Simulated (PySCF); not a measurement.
Species: C6H12Se.
SMILES with atom numbers: `[CH3:1][CH2:2][CH2:3][C@@H:4]1[CH2:5][C@@H:6]1[SeH:7]` (hydrogens: H8, H9, H10 on C1; H11, H12 on C2; H13, H14 on C3; H15 on C4; H16, H17 on C5; H18 on C6; H19 on Se7)

Cartesian coordinates in Å at the PBE0-D3(BJ)/def2-SVP level; atoms count from 1:
```xyz
19
C6H12Se angstrom
C      2.472    1.240    0.141
C      1.400    0.304    0.674
C      0.544   -0.313   -0.424
C     -0.524   -1.234    0.105
C     -1.748   -1.553   -0.698
C     -1.875   -0.741    0.560
Se    -2.441    1.091    0.387
H      3.160    0.714   -0.540
H      2.026    2.074   -0.424
H      3.075    1.673    0.953
H      0.744    0.849    1.374
H      1.868   -0.502    1.267
H      0.070    0.489   -1.015
H      1.187   -0.876   -1.124
H     -0.136   -2.053    0.722
H     -1.863   -1.027   -1.651
H     -2.150   -2.569   -0.696
H     -2.318   -1.244    1.423
H     -1.692    1.592    1.551
```

Method used: TDDFT B3LYP/def2-SVPD, vertical, gas phase, core orbitals frozen in the response (PySCF 2.14.0, density-fitted response routines). The B3LYP/def2-SVPD calculation is non-relativistic and has no spin–orbit coupling, an omission that weighs most on selenium.

List the vertical singlet excitations with oscillator strengths and describe the spectrum.

```csv
state,λ (nm),E (eV),f,"main configurations (H = HOMO, L = LUMO)"
S1,255.2,4.86,0.0027,H→L (94%)
S2,233.9,5.30,0.033,H→L+1 (94%)
S3,206.3,6.01,0.014,H→L+2 (97%)
S4,196.9,6.30,0.018,H→L+4 (94%)
S5,192.9,6.43,0.0043,H→L+3 (95%)
S6,180.4,6.87,0.059,H→L+5 (88%)
S7,179.3,6.91,0.016,H-1→L (84%)
S8,176.3,7.03,0.012,H→L+6 (84%)
S9,173.7,7.14,0.0014,"H-2→L (76%), H-2→L+1 (9%), H-1→L+1 (8%)"
S10,172.7,7.18,0.029,"H-1→L+1 (64%), H→L+7 (13%), H-2→L (10%)"
```

Triplets, Tamm–Dancoff:

```tsv
state	E (eV)	λ (nm)	main configurations (H = HOMO, L = LUMO)
T1	4.44	278.9	H→L (89%)
T2	4.94	251.0	H→L+1 (86%)
T3	5.92	209.6	H→L+2 (92%)
T4	6.23	199.1	H→L+4 (50%), H→L+3 (33%)
```

The lowest singlet comes at 255 nm (469 kJ/mol) in the ultraviolet; it is very weak; its leading configuration is HOMO→LUMO (94%). The most intense listed level is S6 at 6.87 eV (180 nm, f = 0.059), 2.02 eV above S1. Löwdin shares by element: HOMO selenium 71%, carbon 14% or more, hydrogen 6% or more; LUMO selenium 54%, hydrogen 20% or more, carbon 7% or more (atoms not listed hold the other 20%). The listed states span 2.32 eV, and the widest gap between neighbours is 0.71 eV (S2 to S3). Weighted by f, the mean energy of these states is 6.51 eV. Orbital energies (eV): HOMO-3 -9.07, HOMO-2 -8.21, HOMO-1 -8.00, HOMO -6.24, LUMO -0.16, LUMO+1 0.04, LUMO+2 0.58. The vertical ionisation energy (ΔSCF) is 8.53 eV, 1.35 eV above S10. Singlets were solved by full linear response, triplets in the Tamm–Dancoff approximation.

Hardware: one thread, Arm Neoverse V1, no GPU, shared host. Cost: 2.0 min.

One conformer stands for the species.
